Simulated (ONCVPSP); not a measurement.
## plutonium ONCV: all-electron and pseudo phase curves

* Element: plutonium
* Generator: ONCVPSP 4.0.1
* Type: optimised norm-conserving Vanderbilt (ONCV)
* Functional: PBE
* Relativity: scalar-relativistic
* Frozen core: [Xe] 4f14 5d10
* Valence charge: 16
* Reference configuration: 5f6 6s2 6p6 7s2
* Partial waves: 6s+7s: rc 2.70 bohr, ncon 4, nbas 8, qcut 5.6 1/bohr, 2 projectors; 6p: rc 2.05 bohr, ncon 4, nbas 8, qcut 3.2 1/bohr, 2 projectors, debl 1.9 Ha; d scattering state at 0.02 Ha: rc 2.20 bohr, ncon 4, nbas 8, qcut 4.4 1/bohr, 2 projectors, debl 0.6 Ha; 5f: rc 1.60 bohr, ncon 3, nbas 7, qcut 8.9 1/bohr, 1 projector
* Local potential: polynomial inside 1.20 bohr (lpopt 5, dvloc0 1 Ha)
* Core correction: Teter function, fcfact 3.75, rcfact 1.4

In the d channel the program set the typed energies aside and used 0.050, 0.650 Ha.

The phase is arctan(r·R′/R) of the radial function R(r), unwrapped; energies in Ha, scanned from -3 to 5 Ha. A pole is an energy at which the radial function vanishes at the test radius. The pseudo phase is shifted by a multiple of π to meet the all-electron one at the reference energy, and phase errors are pseudo minus all-electron; the curves can meet again beyond the range given. Levels narrower than the energy grid can be missing from the lists of poles.

```tsv
channel	radius (bohr)	reference energy (Ha)	poles, all-electron	poles, pseudo	unbroken range about the reference energy with phases within 0.05 rad	phase error 1 Ha above the reference energy (rad)
s	2.75	-0.14	-1.75, 1.80	-1.75, 1.77	below 3.0	-0.001
p	2.09	-0.82	0.19	0.19	below 2.8	-0.000
d	2.23	0.05	1.70	1.69, 2.95	below 2.5	-0.000
f	1.62	-0.07	0.86	0.90	below 2.3	+0.008
```

Note: ghosts flagged at negative energy: s at -142.4 eV; GHOST(+) flagged for p at 23.7 eV, d at 77.2 eV. A true bound ghost makes a file unfit for plane-wave use.

Phases in the d channel:

```tsv
E (Ha)	all-electron	pseudo
-2.98	1.332	1.328
-2.54	1.301	1.298
-2.10	1.258	1.256
-1.66	1.193	1.191
-1.22	1.078	1.076
-0.78	0.824	0.823
-0.34	0.103	0.102
0.10	-0.884	-0.884
0.54	-1.274	-1.274
0.98	-1.435	-1.435
1.42	-1.527	-1.528
1.86	-1.594	-1.597
2.30	-1.654	-1.672
2.74	-1.722	-2.288
3.18	-1.820	-4.820
3.62	-2.014	-4.944
4.06	-2.629	-5.146
4.50	-3.888	-5.784
4.94	-4.332	-7.059
```

The phases are scanned on a grid, which can step over a narrow ghost, so a range of agreement may be shorter than given.

Run time: the ONCVPSP run behind this took 4.8 s on one thread (processor not recorded).
